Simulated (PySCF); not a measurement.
Mg(H)(NH2) (H3MgN), SMILES [NH2][MgH]. Heavy atoms are numbered as in [MgH:1][NH2:3]. Hydrogens are named by the atom that carries them.

Geometry: B3LYP-D3(BJ)/def2-TZVP.

These are M06-2X/def2-TZVPD in PySCF values and carry that method's errors.

Mulliken values depend strongly on the basis, most of all with diffuse functions as here. ESP charges are fitted to the potential on shells at 1.4 to 2.0 van der Waals radii. Atomic charges (e), one atom of each kind:

| atom | IAO | meta-Löwdin | ESP fit | Mulliken |
|---|---|---|---|---|
| Mg1 (MgH) | 1.36 | [?] | 1.09 | 0.36 |
| H on Mg1 | -0.54 | [?] | -0.46 | -0.17 |
| N3 (NH2) | -1.31 | [?] | -1.50 | -0.61 |
| H on N3 | 0.25 | [?] | 0.43 | 0.21 |

Task: What belongs in the gaps? (Estimate from the structure and the level; the computed values follow.)

Result: 
- Mg1 (MgH), meta-Löwdin: 1.22
- H on Mg1, meta-Löwdin: -0.48
- N3 (NH2), meta-Löwdin: -1.13
- H on N3, meta-Löwdin: 0.19
